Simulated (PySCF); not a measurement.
Can point charges reproduce the dipole moment of TiCp*H3, `[H][Ti+]1234([H])([H])<-[c]5(C)[c]->1(C)[c]->2(C)[c-]->3(C)[c]->45C`?

Coordinates (PBE0-D3(BJ)/def2-SVP, Å) and charges (e) from the PBE0/pcSseg-1 (pcSseg-2 on Ti) density (PySCF):

| atom | x | y | z | Mulliken | IAO | Hirshfeld | ESP-fitted |
| --- | --- | --- | --- | --- | --- | --- | --- |
| Ti1 | 0.022 | -0.042 | -1.681 | +0.3418 | +1.0627 | +0.4240 | +0.9751 |
| C2 | -1.555 | -2.202 | 0.471 | -0.0681 | -0.4103 | -0.1074 | -0.4762 |
| C3 | -0.703 | -0.986 | 0.312 | -0.3823 | -0.0576 | -0.0138 | +0.0436 |
| C4 | 0.722 | -0.956 | 0.320 | -0.2588 | -0.0499 | -0.0138 | +0.0382 |
| C5 | 1.602 | -2.161 | 0.319 | -0.0974 | -0.4158 | -0.1031 | -0.4674 |
| C6 | 1.141 | 0.404 | 0.294 | -0.3352 | -0.0550 | -0.0138 | -0.0169 |
| C7 | 2.545 | 0.909 | 0.359 | -0.0810 | -0.4114 | -0.1056 | -0.4272 |
| C8 | -0.028 | 1.223 | 0.262 | -0.3468 | -0.0560 | -0.0134 | +0.0677 |
| C9 | -0.041 | 2.715 | 0.308 | -0.0771 | -0.4103 | -0.1063 | -0.4515 |
| C10 | -1.161 | 0.362 | 0.265 | -0.2545 | -0.0484 | -0.0133 | -0.0120 |
| C11 | -2.592 | 0.776 | 0.186 | -0.1031 | -0.4170 | -0.1029 | -0.4735 |
| H12 | -1.702 | -2.426 | 1.542 | +0.1318 | +0.1442 | +0.0434 | +0.1431 |
| H13 | -1.096 | -3.085 | 0.005 | +0.1247 | +0.1497 | +0.0475 | +0.1507 |
| H14 | -2.545 | -2.065 | 0.018 | +0.1240 | +0.1495 | +0.0474 | +0.1522 |
| H15 | 2.636 | -1.904 | 0.055 | +0.1269 | +0.1506 | +0.0493 | +0.1479 |
| H16 | 1.250 | -2.914 | -0.402 | +0.1382 | +0.1503 | +0.0515 | +0.1330 |
| H17 | 1.613 | -2.640 | 1.313 | +0.1388 | +0.1513 | +0.0480 | +0.1558 |
| H18 | 2.672 | 1.826 | -0.233 | +0.1265 | +0.1483 | +0.0494 | +0.1304 |
| H19 | 2.822 | 1.146 | 1.400 | +0.1355 | +0.1476 | +0.0454 | +0.1400 |
| H20 | 3.259 | 0.168 | -0.024 | +0.1312 | +0.1508 | +0.0479 | +0.1417 |
| H21 | 0.786 | 3.147 | -0.273 | +0.1266 | +0.1487 | +0.0486 | +0.1363 |
| H22 | 0.063 | 3.069 | 1.348 | +0.1344 | +0.1466 | +0.0448 | +0.1417 |
| H23 | -0.975 | 3.124 | -0.098 | +0.1289 | +0.1499 | +0.0477 | +0.1430 |
| H24 | -2.693 | 1.816 | -0.151 | +0.1280 | +0.1504 | +0.0496 | +0.1490 |
| H25 | -3.083 | 0.690 | 1.170 | +0.1402 | +0.1522 | +0.0485 | +0.1622 |
| H26 | -3.155 | 0.141 | -0.516 | +0.1386 | +0.1508 | +0.0515 | +0.1381 |
| H27 | 1.649 | -0.279 | -2.169 | -0.0950 | -0.3276 | -0.1858 | -0.3257 |
| H28 | -0.591 | 1.457 | -2.245 | -0.1034 | -0.3260 | -0.1852 | -0.3246 |
| H29 | -0.981 | -1.357 | -2.122 | -0.1134 | -0.3180 | -0.1796 | -0.3146 |

Problem. What dipole does each set of charges give (1 e·Å = 4.803 D), and what does the density give?

Solution. The full density gives (-0.10, 0.00, 2.56) D, 2.56 D in size; dipole vectors point from the negative to the positive end.

```tsv
scheme	μx	μy	μz	size (D)	share of the full size (%)	angle to the full dipole (°)
Mulliken	0.06	-0.07	1.03	1.03	40	7
IAO	-0.08	-0.02	1.62	1.62	63	1
Hirshfeld	-0.08	0.01	2.51	2.51	98	0
ESP-fitted	-0.09	0.00	2.53	2.53	99	0
```

Problem. Which set comes closest?

Solution. Length of the difference vector: ESP-fitted 0.03 D, Hirshfeld 0.05 D, IAO 0.94 D, Mulliken 1.54 D. Closest: ESP-fitted. ESP charges are fitted to the potential around the molecule, whose slowest-falling term is the dipole's. 

Problem. What is left for the Hirshfeld atoms' own dipoles?

Solution. The Hirshfeld atoms' densities add up to the full density, so μ = Σ q r + Σ (atomic dipoles). The atomic dipoles sum to (-0.10, 0.00, 2.56) − (-0.08, 0.01, 2.51) = (-0.02, -0.01, 0.05) D, 0.05 D in size.

Problem. With the origin at the mean of the coordinates, (-0.004, -0.001, 0.001) Å, which are the largest single terms, by size, of the IAO dipole along the direction of the full one?

Solution. Ti1 -8.58, H27 +3.51, H28 +3.48, H29 +3.18, H12 +1.11 D; all 29 atoms together +1.62 D. The single terms depend on the origin, their sum doesn't.

Problem. Give the size of the full dipole in other units.

Solution. 2.56 D = 1.007 au = 0.533 e·Å = 8.54 × 10⁻³⁰ C·m.

Isolated species at its PBE0-D3(BJ)/def2-SVP geometry, gas phase.

Time and hardware: the PBE0/pcSseg-1 Ti:pcSseg-2 NMR shielding run behind this (29 atoms in its input) took 94 s of wall time on 2 threads of Intel Xeon Platinum 8488C, with a peak memory of 3 GiB. The host was shared with other jobs.
